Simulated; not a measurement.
Reaction (substitution at a C–B bond): `C[B]([GaH2])CO` + `O=CO` → `O=COCO` + `C[BH][GaH2]`

Gas-phase electronic energies from the program, PBE0-D4/def2-TZVP geometries. CCSD(T)/CBS adds triple-zeta CCSD(T) − MP2 to the extrapolated MP2 energy (def2 sets, frozen cores). This one scheme is used for every species. DFT in def2-TZVPP. For Ga outer-core shells are correlated without core-valence functions, which leaves a few kJ/mol of doubt a bond. Scalar relativity is left out up to krypton. Each species was taken in one conformer, which may not be the lowest. Close contacts that the SMILES don't draw, and that count in the energies: O···Ga 2.33 Å in `C[B]([GaH2])CO`.

```
          level  ΔE (kJ/mol)
         PBE-D4         62.7
      revPBE-D4         60.1
        ωB97X-V         55.8
        ωB97M-V         62.3
       PBE-QIDH         61.7
    HF/def2-SVP         41.7
CCSD/def2-TZVPP         58.6
 MP2/def2-QZVPP         66.0
```

(1) What does CCSD(T)/CBS give? (Best estimate.)

Largest T1 diagnostic among the species: 0.016.

Results:

(1) The program gave: +61.9 kJ/mol. The listed levels differ from it by 0.8, -1.8, -6.1, 0.4, -0.2, -20.2, -3.3, 4.1 kJ/mol.

Leaving LDA and LC-ωPBE aside and taking each functional with its dispersion term where it has one, the values spread over 6.9 kJ/mol, from ωB97X-V to PBE-D4. LDA lies +7.4 kJ/mol from PBE without D4. The D4 term adds +5.2 kJ/mol with B3LYP and +3.0 kJ/mol with PBE0; it sums over pairs of atoms, weighted by their polarisabilities, and B3LYP, whose exchange is more repulsive, gets the larger term.

B3LYP here is the variant with VWN-RPA as its local correlation; programs differ in this.

CCSD(T)/CBS has its own doubt, a few kJ/mol and more with outer-core shells, so smaller differences from it don't rank the levels.

Wall times of runs on species here (5 to 13 atoms): PBE0-D4/def2-TZVPP single point (4 runs), 1.6 to 6 s each on 2 threads, plus one NVIDIA H100 GPU for one of the runs; CCSD(T)/def2-QZVPP single point (2 runs), 19 s to 8 min each on 2 threads, plus one NVIDIA H100 GPU for one of the runs. They ran on various AMD EPYC and Intel Xeon processors. The hosts and some GPUs were shared, so the times are rough. The program was a development build.
